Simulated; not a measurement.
Reactions of C$_{2}$H$_{7}$BO$_{2}$ (`OBCCO`).

Gas-phase electronic energies from the program, PBE0-D4/def2-TZVP geometries. CCSD(T)/CBS adds triple-zeta CCSD(T) − MP2 to the extrapolated MP2 energy (def2 sets, frozen cores). This one scheme is used for every species, atoms too. Functionals use def2-TZVPP. No spin–orbit coupling; open shells (•) take unrestricted orbitals. Spin–orbit coupling would lower the free atoms: a little for B, C, O. Elements past krypton have def2 core potentials. For Br, Te outer-core shells are correlated without core-valence functions, so the limit isn't a true one: a few kJ/mol of doubt a bond, and 10 to 20 or more in all where bonds break to atoms. Scalar relativity is left out up to krypton. One conformer a species, not always the lowest.

```tsv
reaction	ωB97M-V (kJ/mol)	ωB97X-V (kJ/mol)	r2SCAN-D4 (kJ/mol)	CCSD(T)/CBS(def2) (kJ/mol)
`OBCCO` + `BC[SiH3]` → `BC[SiH2]BO` + ethanol	29	26	22	25
`OBCCO` → B• + 2 C• + 7 H• + 2 O•	4757	4740	4754	4737
`OBCCO` + H₂Te → `OC[TeH]` + `CBO`	-2	0	-10	-9
`OBCCO` → `BOCCO`	86	82	88	86
`OBCCO` → `[CH2]` (triplet) + `OBCO`	444	453	419	443
`OBCCO` → `CB(O)CO`	-35	-33	-37	-32
`OBCCO` + H₂ → `BCCO` + H₂O	129	127	134	124
`OBCCO` → `BCOCO`	238	231	237	243
`OBCCO` + HBr → `OBCCBr` + H₂O	-35	-32	-35	-44
`OBCCO` + H–F → `OCCBF` + H₂O	-10	-11	-11	-8
```

Largest T1 diagnostic: 0.014, for `BC[SiH2]BO`.

Wall-clock times of runs on species here (2 to 13 atoms): PBE0-D4/def2-TZVPP single point (19 runs), 0.05 to 6 s each; CCSD(T)/def2-TZVPP single point (19 runs), 0.1 s to 7.9 min each. They ran on 2 to 4 threads of various AMD EPYC, Arm Neoverse and Intel Xeon processors (where recorded). Some hosts were shared with other jobs. The program was a development build.
